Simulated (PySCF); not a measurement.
Compound: WCl2O2(bpy), C10H8Cl2N2O2W (singlet state).
SMILES: `[O]=[W]1(=[O])([Cl])([Cl])<-[n]2ccccc2-c2cccc[n]->12`

The closed-shell ground state was solved at several levels (PySCF, density fitting, gas phase). Isolated species at its PBE0-D3(BJ)/def2-SVP geometry, gas phase. Atoms past krypton carry effective core potentials; spin–orbit coupling is left out.

| level | basis functions | total energy (Eh) | HOMO (eV) | LUMO (eV) | gap (eV) | dipole (D) |
| --- | --- | --- | --- | --- | --- | --- |
| wB97X-D/def2-SVPD | 439 | -1632.6525 | -9.75 | -1.33 | 8.42 | 11.09 |
| PBE0/pcSseg-1 (def2-TZVP on W) | 366 | -1632.4501 | -7.90 | -2.97 | 4.93 | 11.13 |

**Question.** What might wB97X-D/pcSseg-1 (def2-TZVP on W) (366 basis functions) give for the same quantities?

**Answer.** Total energy -1633.2891 Eh, HOMO -9.77 eV, LUMO -1.35 eV, gap 8.42 eV, dipole 11.25 D.

**Question.** How far do the dipole and the HOMO energy spread over the levels?

**Answer.** The dipole runs from 11.09 to 11.25 D (mean 11.15 D) and the HOMO from -9.77 to -7.90 eV.

The pairwise dispersion term of wB97X-D wasn't added to the energies; at a given geometry it leaves orbitals and properties as they are.

Wall-clock times with 25 atoms in the input: wB97X-D/pcSseg-1 W:def2-TZVP NMR shielding, 3.6 min; PBE0/pcSseg-1 W:def2-TZVP NMR shielding, 4 min; TDDFT wB97X-D/def2-SVPD, 8 min. They ran on 2 threads of Intel Xeon Platinum 8259CL. The times give a sense of scale, and aren't a controlled comparison. The hosts were shared with other jobs, which can slow a run.
